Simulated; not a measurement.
Reactions of CH₆F₂Si₂ (`FC[SiH2][SiH2]F`).

Calculated with an electronic-structure code (gas phase, PBE0-D4/def2-TZVP geometries, no zero-point term in ΔE). CCSD(T)/CBS adds triple-zeta CCSD(T) − MP2 to the extrapolated MP2 energy (def2 sets, frozen cores). This one scheme is used for every species. Double bonds are as drawn, so ΔE can hold a change between cis and trans. Functionals use def2-TZVPP. One conformer a species, not always the lowest. Close contacts that the SMILES don't draw, and that count in the energies: F···B 1.84 Å in `B[SiH2][SiH2]CF`.

| reaction | CCSD(T)/CBS(def2) (eV) |
| --- | --- |
| `FC[SiH2][SiH2]F` + H₂ → `FC[SiH2][SiH3]` + H–F | ? |
| `FC[SiH2][SiH2]F` + H₂O → `O[SiH2][SiH2]F` + `CF` | ? |
| `FC[SiH2][SiH2]F` + H₂ → `F[SiH2][SiH3]` + `CF` | -0.45 |
| `FC[SiH2][SiH2]F` + CH₃OH → `CO[SiH2]CF` + `F[SiH3]` | ? |
| `FC[SiH2][SiH2]F` + `BO[SiH2]C` → `C[SiH2]O[SiH2]F` + `B[SiH2]CF` | 0.22 |
| `FC[SiH2][SiH2]F` + `B[SiH2]F` → `F[SiH2][SiH2]F` + `B[SiH2]CF` | 0.10 |
| `FC[SiH2][SiH2]F` → `FC[SiH3]` + `F[SiH]` | 2.01 |
| `FC[SiH2][SiH2]F` + `C[SiH2]/C=C/[SiH3]` → `C[SiH2][SiH2][SiH2]F` + `FC/C=C/[SiH3]` | -0.13 |
| `FC[SiH2][SiH2]F` → `C[SiH](F)[SiH2]F` | -2.55 |
| `FC[SiH2][SiH2]F` + BH₃ → `B[SiH2][SiH2]CF` + H–F | 1.17 |

Task: Fill in the missing values. (Estimate.)

Result: the program gave: `FC[SiH2][SiH2]F` + H₂ → `FC[SiH2][SiH3]` + H–F: +1.00 eV; `FC[SiH2][SiH2]F` + H₂O → `O[SiH2][SiH2]F` + `CF`: -1.01 eV; `FC[SiH2][SiH2]F` + CH₃OH → `CO[SiH2]CF` + `F[SiH3]`: -1.06 eV.

Largest T1 diagnostic: 0.015, for `F[SiH]`.

Wall-clock times of runs on species here (2 to 15 atoms): PBE0-D4/def2-TZVPP single point (24 runs), 0.05 to 6 s each on 2 to 4 threads, plus one NVIDIA H100 GPU for one of the runs; PBE0-D4/def2-TZVP vibrational analysis (18 runs), 0.15 s to 4.7 min each on 2 to 4 threads. They ran on various AMD EPYC, Arm Neoverse and Intel Xeon processors (where recorded). Some hosts and some GPUs were shared with other jobs. The program was a development build.
